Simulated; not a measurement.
CH8AlNSSi at its PBE0-D4/def2-TZVP geometry, where that method's forces vanish. Charge 0, multiplicity 1. The bonds changed during the relaxation, so this is another structure than the one it started from.

```xyz
13

C    -1.3561    0.9033    1.1064
N    -1.4700    0.0675   -0.0694
Si   -0.2476   -0.9558   -0.6577
Al    2.0476   -1.0855    0.0459
S     1.4276    0.2407   -1.9083
H    -1.1905    1.9584    0.8597
H    -0.5078    0.5679    1.7077
H    -2.2523    0.8357    1.7302
H    -2.2552    0.2915   -0.6606
H    -0.8475   -1.7063   -1.7941
H     2.4915   -0.0891    1.2002
H     2.8563   -2.3661   -0.4177
H     1.3040    1.3380   -1.1421
```

(1) What forces (eV/Å) does ωB97M-V/def2-TZVPP give on these atoms in the Gaussian-basis code of the program? (Estimate.)

Answers

(1) Computed: 
```
C1   0.009  0.202  0.274
N2  -0.085 -0.090 -0.254
Si3 -0.029 -0.175 -0.061
Al4  0.146 -0.033  0.067
S5   0.006  0.102  0.000
H6  -0.011 -0.096  0.025
H7  -0.059  0.027 -0.035
H8   0.087  0.010 -0.052
H9   0.025 -0.007  0.028
H10  0.057  0.092  0.112
H11 -0.059 -0.105 -0.117
H12 -0.094  0.132  0.052
H13  0.008 -0.058 -0.039
```

Wall times of runs on this molecule (13 atoms): PBE0-D4/def2-TZVPP single point, 5.5 s; wB97M-V/def2-TZVPP single point, 18 s; PBE0-D4/def2-TZVP relaxation, 63 s. They ran on 4 threads of Arm Neoverse V1. The hosts were shared, and the program was a development build.
